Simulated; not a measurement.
Reactions of C$_{2}$H$_{7}$BO$_{2}$S (`COB(S)OC`).

Calculated with an electronic-structure code (gas phase, PBE0-D4/def2-TZVP geometries, no zero-point term in ΔE). CCSD(T)/CBS is the MP2 limit (def2-TZVPP, def2-QZVPP) plus CCSD(T) − MP2 in def2-TZVPP, frozen cores. This one scheme is used for every species. DFT in def2-TZVPP. For Br outer-core shells are correlated without core-valence functions, which leaves a few kJ/mol of doubt a bond. Scalar relativity is left out up to krypton. One conformer a species, not always the lowest.

| reaction | PBE0-D4 (kcal/mol) | ωB97M-V (kcal/mol) | CCSD(T)/CBS(def2) (kcal/mol) |
| --- | --- | --- | --- |
| `COB(S)OC` + `CCS` → `CC(C)S` + `COB(O)S` | -14.0 | -13.9 | -14.7 |
| `COB(S)OC` + `CC=N` → `C/C=N/C` + `COB(O)S` | -10.0 | -9.0 | -9.3 |
| `COB(S)OC` + `N[SiH](F)Br` → `CN[SiH](F)Br` + `COB(O)S` | -4.1 | -3.4 | -3.7 |
| `COB(S)OC` + `BOCC` → `CBOCC` + `COB(O)S` | -25.6 | -25.0 | -25.0 |

Largest T1 diagnostic: 0.013, for `BOCC`.

Wall-clock times of runs on species here: PBE0-D4/def2-TZVP vibrational analysis (7 runs), 29 s to 5 min each. They ran on 2 to 4 threads of various AMD EPYC, Arm Neoverse and Intel Xeon processors (where recorded). Some shared hosts; development build.
